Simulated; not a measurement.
**One elementary step**

Start structure (CH5Cl3Si, singlet), relaxed at PBE0-D4/def2-TZVP:

```tsv
atom	x (Å)	y (Å)	z (Å)
Si1	-1.3267	1.3751	0.2374
H2	-1.5267	0.0050	0.7265
Cl3	-1.0820	1.3505	-1.7778
Cl4	-2.9506	2.5012	0.7039
Cl5	0.3210	2.1763	1.1112
H6	0.3469	-1.9682	-0.3379
C7	1.3122	-1.4809	-0.1999
H8	1.4293	-0.6893	-0.9395
H9	2.1075	-2.2150	-0.3257
H10	1.3691	-1.0548	0.8016
```

The step: SiHCl₃ ([Cl][SiH]([Cl])[Cl]) + CH₄ → CH₃Cl₃Si ([CH3][Si]([Cl])([Cl])[Cl]) + H₂; bonds formed: Si1–C7, H2–H6; bonds broken: Si1–H2, H6–C7. Basis: def2-TZVPP and def2-QZVPP; cores frozen in the correlated methods. Extrapolation: Hartree–Fock as exp(−7.88 √X), correlation as X^−2.97. Energies below are by CCSD(T) at an estimated basis limit (MP2 extrapolated from triple and quadruple zeta, plus CCSD(T) − MP2 in triple zeta).

Problem. What are the electronic barrier and the energy of the step, from the start structure to the end structure? (To be estimated.)

Solution. The calculation gives: Barrier 3.334 eV; step energy 0.113 eV (uphill); reverse barrier, their difference, 3.221 eV. Barrier and step energy count from the start structure, the reverse barrier from the end structure.

The saddle point: One imaginary mode of 1361i cm⁻¹.
| pair | start (Å) | saddle (Å) | end (Å) |
| --- | --- | --- | --- |
| Si1–C7 | 3.91 | 2.12 | 1.84 |
| H2–H6 | 2.92 | 1.15 | 0.75 |
| Si1–H2 | 1.47 | 1.62 | 3.66 |
| H6–C7 | 1.09 | 1.34 | 3.89 |

Zero-point energy (harmonic, PBE0-D4): ZPE is 1.621 eV at the start and 1.571 eV at the saddle, so the barrier goes from 3.334 to 3.284 eV.

No T1 diagnostic of these runs exceeds 0.010.

Labels in which every atom is bracketed show which atoms are joined, not bond orders.

For scale, one of the runs: CCSD(T)/def2-TZVPP, 269 basis functions, launched by `dft run in.yaml --threads 8 --pin off --events-out ev --progress --plain --max-ram 19148MiB`. Time: 2.5 min of wall clock on 8 CPU threads of an Intel Xeon; the host was shared. Peak host memory: 6.3 GiB.
